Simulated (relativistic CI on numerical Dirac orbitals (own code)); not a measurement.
Level scheme of Gd²⁹⁺

Calculated at this level of theory: Dirac-Coulomb-Breit CI, separate exchange-only KLI orbitals for each configuration, a model potential for QED, unscaled Slater integrals (own radial code, finite nucleus).

CI space (outside the closed core [Ar] 3d10): 4s²4p⁵, 4s4p⁶, 4s²4p⁴4d, 4s4p⁵4d, 4s²4p⁴4f, 4s4p⁵4f, 4p⁶4d, 4s4p⁴4d², 4s²4p³4d4f, 4p⁶4f, 4s²4p⁴5s, 4p⁵4d4f, 4p⁶5s, 4s²4p⁴5p, 4s4p⁴4f², 4s4p⁴4d5s, 4s²4p³4f5s, 4s4p⁵5s, 4s²4p⁴5d, 4s4p⁵5p, 4s²4p⁴5f, 4s²4p⁴5g, 4s4p⁵5d, 4s²4p⁴6s, 4p⁵4f5s, 4s4p⁵5f, 4s²4p⁴6p, 4s²4p³4d², 4s²4p²4d³, 4s4p³4d³, 4s²4p²4d²4f, 4s4p³4d²4f, 4s²4p²4d²5s, 4p⁵4d², 4p⁴4d³, 4p⁴4d²4f, 4p⁴4d²5s, 4p⁵4d5s, 4p⁴4d4f5s, 4p⁴4d5s², 4s²4p³5s², 4s²4p²4d5s², 4s4p³4d5s², 4s²4p²4f5s², 4s4p³4f5s². Double excitations out of closed p, d and f shells are left out; levels of such configurations are missing from the list, as are those of other unlisted configurations, and high levels can miss mixing partners. These lack a partner that the ground configuration has and come out too high: 4s²4p⁴5p, 4s4p⁵5s, 4s²4p⁴5d, 4s4p⁵5p, 4s²4p⁴5f.

The lowest level is 4s²4p⁵ ²P°3/2, with 98 % of that term; Hund's rules for 4s²4p⁵ give ²P° with J = 3/2, in agreement.

```tsv
No.	Configuration	Term	J	E (cm⁻¹)	%	Lifetime (s)	jj configuration (%)
1	4s²4p⁵	²P°	3/2	0	98		4p3/2^3 (98)
2	4s²4p⁵	²P°	1/2	335404	98	1.46e-06	4p1/2 4p3/2^4 (98)
3	4s4p⁶	²S	1/2	892582	53	5.46e-11	4s (53)
4	4s²4p⁴4d	⁴D	3/2	923891	41	8.78e-10	4p3/2^2 4d3/2 (97)
5	4s²4p⁴4d	⁴D	5/2	933459	51	2.38e-08	4p3/2^2 4d3/2 (86)
6	4s²4p⁴4d	²P	1/2	954342	51	5.61e-11	4p3/2^2 4d3/2 (48)
7	4s²4p⁴4d	⁴F	7/2	954484	35	2.41e-03	4p3/2^2 4d3/2 (88)
8	4s²4p⁴4d	²F	7/2	1000214	49	1.78e-04	4p3/2^2 4d5/2 (87)
9	4s²4p⁴4d	²D	3/2	1004974	56	2.46e-09	4p3/2^2 4d3/2 (89)
10	4s²4p⁴4d	⁴F	9/2	1008385	71	5.30e-04	4p3/2^2 4d5/2 (98)
11	4s²4p⁴4d	⁴P	1/2	1087034	46	5.16e-12	4p3/2^2 4d5/2 (49)
12	4s²4p⁴4d	²D	5/2	1089212	49	6.01e-09	4p3/2^2 4d5/2 (96)
13	4s²4p⁴4d	²D	3/2	1109905	37	6.27e-12	4p3/2^2 4d5/2 (79)
14	4s²4p⁴4d	²F	5/2	1124750	28	4.96e-12	4p3/2^2 4d5/2 (70)
15	4s²4p⁴4d	⁴D	1/2	1225625	75	3.94e-10	4p1/2 4p3/2^3 4d3/2 (95)
16	4s²4p⁴4d	⁴D	3/2	1255518	35	9.70e-09	4p1/2 4p3/2^3 4d3/2 (90)
17	4s²4p⁴4d	²F	5/2	1288692	39	4.96e-11	4p1/2 4p3/2^3 4d3/2 (95)
18	4s²4p⁴4d	²G	7/2	1294060	59	2.97e-06	4p1/2 4p3/2^3 4d3/2 (97)
19	4s²4p⁴4d	⁴F	7/2	1318363	38	1.67e-06	4p1/2 4p3/2^3 4d5/2 (97)
20	4s²4p⁴4d	²P	3/2	1341179	48	2.10e-10	4p1/2 4p3/2^3 4d5/2 (96)
21	4s²4p⁴4d	²F	5/2	1356587	48	8.14e-09	4p1/2 4p3/2^3 4d5/2 (96)
22	4s²4p⁴4d	²G	9/2	1359339	70	2.71e-06	4p1/2 4p3/2^3 4d5/2 (98)
23	4s²4p⁴4d	²D	5/2	1377392	52	6.05e-11	4p1/2 4p3/2^3 4d5/2 (96)
24	4s²4p⁴4d	²F	7/2	1406430	79	2.17e-06	4p1/2 4p3/2^3 4d5/2 (97)
25	4s²4p⁴4d	²S	1/2	1414870	51	8.06e-13	4p1/2 4p3/2^3 4d3/2 (75)
26	4s²4p⁴4d	²P	3/2	1416834	65	1.13e-12	4p1/2 4p3/2^3 4d3/2 (69)
27	4s²4p⁴4d	²D	5/2	1431088	71	8.42e-13	4p1/2 4p3/2^3 4d3/2 (81)
28	4s²4p⁴4d	²D	3/2	1492093	70	2.28e-12	4p1/2 4p3/2^3 4d5/2 (60)
29	4s²4p⁴4d	²P	1/2	1545586	78	1.17e-12	4p1/2 4p3/2^3 4d5/2 (84)
30	4s²4p⁴4d	²D	5/2	1724500	45	4.79e-10	4p3/2^4 4d5/2 (96)
```

Energies count from the lowest computed level; ° marks odd parity; lifetimes are radiative, by E1, M1, E2, M2, E3 decay to levels of this space only. Filled j subshells are mostly left out of the jj labels.

The mean weight of the leading LS term, summed over parents, in these 30 levels is 56 %, and that of the leading jj configuration (from the same eigenvectors) 85 %, so jj coupling describes them better and the LS labels are nominal.

At this charge energies of transitions that change n are usually good to better than 1 %, and those within a shell (Δn = 0) to a few per cent.

LS names give the leading component of a level, which can be under half, so a name can repeat, a term be missing and a line seem to break the LS rules.

The run behind this took 19 s on one thread of Arm Neoverse V1. The host was shared with other jobs.
